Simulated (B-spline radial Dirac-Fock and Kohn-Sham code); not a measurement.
# X-ray scattering factor of Fm⁺

System: the Fm⁺ ion, configuration [Rn] 5f13 (not the ground configuration).

Level of theory: Dirac-Fock orbitals of the configuration average with a finite nucleus; a B-spline atomic structure program. f₀ is the Fourier transform of the spherical electron density, S the Waller-Hartree incoherent function, and s = sin θ/λ.

```
s (Å⁻¹)      f₀       S
      0  99.000   0.000
   0.08  96.401   2.940
    0.1  95.045   4.297
   0.12  93.481   5.734
   0.15  90.835   7.896
   0.18  87.950   9.950
   0.22  83.934  12.459
   0.27  78.935  15.306
   0.33  73.294  18.499
    0.4  67.427  22.029
   0.49  61.020  26.242
    0.6  54.616  30.935
   0.74  48.119  36.311
    0.9  42.280  41.729
   1.11  36.321  47.940
   1.36  30.714  54.029
   1.66  25.222  59.480
   2.04  19.911  64.726
    2.5  15.873  70.041
   3.06  13.223  75.467
   3.75  10.997  80.464
   4.59   8.562  84.539
   5.63   6.388  87.938
```

f₀ starts at the number of electrons, 99, and has fallen to half at s ≈ 0.71 Å⁻¹. The sum of ⟨r²⟩ over the electrons is 57.92 bohr².

Values without a named source are computed, but for edge energies of neutral atoms, which are taken from tables.
